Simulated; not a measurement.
CH₉BOSi₂, SMILES `C[SiH]([SiH3])BO`. Total charge 0; spin multiplicity 1.

```tsv
atom	x (Å)	y (Å)	z (Å)
C1	-1.6329	-1.0121	-0.1659
Si2	-0.1014	-0.2459	0.6147
Si3	-0.1776	2.0930	0.4381
B4	1.6351	-0.8449	-0.2286
O5	1.5903	-1.4767	-1.4248
H6	-2.5479	-0.6256	0.2872
H7	-1.6611	-0.7951	-1.2359
H8	-1.6221	-2.0976	-0.0445
H9	-0.0626	-0.5432	2.0797
H10	-0.1852	2.5116	-0.9925
H11	-1.4049	2.6454	1.0779
H12	1.0060	2.7195	1.0900
H13	2.7070	-0.6261	0.2797
H14	2.4572	-1.7024	-1.7751
```

(1) What are the harmonic wavenumbers in cm⁻¹ at PBE0-D4/def2-TZVP (finite differences of forces, unscaled)? (An estimate is asked.)

(2) Is this a minimum?

(3) Give the ideal-gas thermochemistry at 298.15 K and 1 bar (rigid rotor, harmonic oscillator; point group C1, symmetry number 1).

(4) And at 400, 500, 600, 800 and 1000 K?

(5) Rotational constants (cm⁻¹)?

Results:

(1) The calculation gave: 48, 89, 107, 125, 139, 161, 325, 416, 446, 486, 556, 603, 660, 703, 735, 802, 864, 893, 895, 938, 942, 987, 1180, 1272, 1353, 1451, 1453, 2173, 2201, 2209, 2214, 2537, 3053, 3137, 3141, 3848.

(2) Yes, all 36 modes are real.

(3) Zero-point energy 258.1 kJ/mol; H(298) − E = 285.3 kJ/mol; entropy 397.0 J/(mol·K), of which translation 166.8, rotation 117.2, vibration 112.9; G(298) − E = 166.9 kJ/mol. Modes under 100 cm⁻¹ are hindered rotations or soft bends, so the harmonic entropy is rough.

(4) 
```csv
T (K),H − E (kJ/mol),S (J/mol/K),G − E (kJ/mol)
400,301.4,443.1,124.1
500,319.7,483.9,77.7
600,340.0,521.0,27.5
800,385.5,586.2,-83.4
1000,435.7,642.1,-206.4
```

(5) 0.1199, 0.05837, 0.04552.

Wall times of runs on this molecule (14 atoms): PBE0-D4/def2-TZVP relaxation, 17 s; PBE0-D4/def2-TZVP vibrational analysis, 2.1 min. They ran on 4 threads of Intel Xeon 6975P-C. The hosts were shared with other jobs. The program was a development build.
